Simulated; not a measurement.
Results at the PBE0-D4/def2-TZVP geometry: HOMO energy (ωB97M-V/def2-TZVPP) -9.67 eV; LUMO energy (PBE/def2-TZVPP) -1.42 eV; size of the dipole moment (PBE/def2-TZVPP) 1.88 D.

Each molecule was computed in one conformer, which needn't be the lowest.

Question: Which molecule gave them?
A. `CC(F)=C=C[SiH3]`
B. `CC1(F)C=C1[SiH3]`
C. `CC(F)C1=C[SiH2]1`
D. `OC1COB1[SiH3]`

Answer: C. The others give `CC(F)=C=C[SiH3]`: -9.11, -1.79, 1.52; `CC1(F)C=C1[SiH3]`: -10.08, -1.86, 1.85; `OC1COB1[SiH3]`: -9.50, -2.14, 1.29.

Wall times of runs on species here: PBE0-D4/def2-TZVP relaxation (4 runs), 23 to 64 s each. They ran on 4 threads of various Arm Neoverse and Intel Xeon processors. Shared hosts; development build.
